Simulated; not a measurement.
Harmonic frequencies (cm⁻¹) at PBE0-D4/def2-TZVP from the program: 111, 377, 472, 543, 589, 633, 653, 762, 849, 883, 914, 1014, 1052, 1087, 1313, 1502, 2121, 2144, 2655, 3127, 3157.

Question: Which molecule is it?
A. `F[CH2][Zn][F]`
B. `FC1(S)OB1Cl`
C. `[BH]1C=[CH][GeH2]1`
D. `N[SiH]1N=C1F`

Answer: C.

Wall-clock times of runs on species here: PBE0-D4/def2-TZVP vibrational analysis (4 runs), 56 s to 6.5 min each. They ran on 2 to 4 threads of various AMD EPYC, Arm Neoverse and Intel Xeon processors (where recorded). Some shared hosts; development build.
